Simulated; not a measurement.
Results of a calculation; reference values are marked as such.
The uranium ion U56+, configuration [Kr] (the NIST ground configuration). Level of theory: scalar-relativistic Kohn-Sham, r2SCAN, spin-polarised, spherical densities, finite nucleus; meta-GGA in the generalised Kohn-Sham scheme; Fermi nuclear charge, rms radius 5.8571 fm (a radial shooting solver on a logarithmic mesh with Libxc functionals).

Normalised radial functions P(r) = r R(r), r in bohr:

r,4p,4d
0.0008769,0.0103,0.0001
0.0009887,0.0125,0.0001
0.001115,0.0151,0.0001
0.001257,0.0183,0.0001
0.001417,0.0222,0.0002
0.001598,0.0269,0.0003
0.001787,0.0321,0.0003
0.002015,0.0388,0.0005
0.002272,0.0469,0.0006
0.002562,0.0566,0.0009
0.002888,0.0683,0.0012
0.003256,0.0823,0.0016
0.003642,0.0978,0.0022
0.004107,0.1175,0.0030
0.00463,0.1409,0.0041
0.005221,0.1684,0.0056
0.005886,0.2008,0.0077
0.006637,0.2386,0.0105
0.007483,0.2823,0.0143
0.00837,0.3289,0.0191
0.009437,0.3852,0.0259
0.01064,0.4482,0.0350
0.012,0.5175,0.0472
0.01353,0.5922,0.0634
0.01525,0.6704,0.0846
0.01706,0.7442,0.1102
0.01923,0.8205,0.1454
0.02169,0.8885,0.1904
0.02445,0.9414,0.2472
0.02757,0.9710,0.3176
0.03108,0.9675,0.4035
0.03477,0.9255,0.4985
0.0392,0.8296,0.6161
0.0442,0.6737,0.7486
0.04983,0.4542,0.8914
0.05618,0.1740,1.0370
0.06335,-0.1547,1.1736
0.07085,-0.4851,1.2788
0.07989,-0.8314,1.3487
0.09007,-1.1255,1.3521
0.1016,-1.3163,1.2658
0.1145,-1.3543,1.0707
0.1291,-1.2028,0.7567
0.1456,-0.8492,0.3290
0.1628,-0.3561,-0.1507
0.1836,0.2909,-0.7085
0.207,0.9715,-1.2507
0.2334,1.5749,-1.7048
0.2631,1.9960,-2.0025
0.2967,2.1662,-2.0996
0.3318,2.0881,-2.0030
0.3741,1.7947,-1.7306
0.4218,1.3747,-1.3503
0.4756,0.9341,-0.9453
0.5363,0.5585,-0.5885
0.6046,0.2907,-0.3225
0.6763,0.1378,-0.1620
0.7625,0.0527,-0.0665
0.8597,0.0167,-0.0229
0.9694,0.0043,-0.0065

4p: eigenvalue -3656.7 eV, 2 radial nodes at r = 0.0600, 0.174 bohr, <r> = 0.305 bohr, 90 % of the charge inside 0.434 bohr. 4d (empty): eigenvalue -3308.9 eV, 1 radial node at r = 0.157 bohr, <r> = 0.301 bohr, 90 % of the charge inside 0.437 bohr.

Cost: the calculation behind this needed 0.21 s of wall time on one thread (processor not recorded).
